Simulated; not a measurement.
`O[SiH2]C[SiH](O)F` + `CO[Si](C)(N)F` → `O[Si@H](F)C[Si@H](O)F` + `CO[SiH](C)N`  (redistribution)

Program: an electronic-structure code. Geometries: PBE0-D4/def2-TZVP. ΔE: electronic, gas phase. CCSD(T)/CBS adds triple-zeta CCSD(T) − MP2 to the extrapolated MP2 energy (def2 sets, frozen cores). DFT in def2-TZVPP. B3LYP here is the variant with VWN-RPA as its local correlation; programs differ in this. One conformer a species, not always the lowest.

```tsv
level	ΔE (kJ/mol)
PBE-D4	6.7
B3LYP-D4	8.4
HF/def2-TZVPP	10.9
HF/CBS(def2)	10.5
```

Question: What does CCSD(T)/CBS give? (An estimate is asked.)

Answer: The calculation gave: +7.7 kJ/mol. The listed levels differ from it by -1.0, 0.7, 3.2, 2.8 kJ/mol.

Largest T1 diagnostic among the species: 0.012.

CCSD(T)/CBS has its own doubt, a few kJ/mol and more with outer-core shells, so smaller differences from it don't rank the levels.

Wall-clock times of runs on species here: PBE0-D4/def2-TZVP relaxation (4 runs), 27 to 44 s each. They ran on one NVIDIA H100 GPU, with 2 threads of AMD EPYC 7R13. Shared hosts and GPUs; development build.
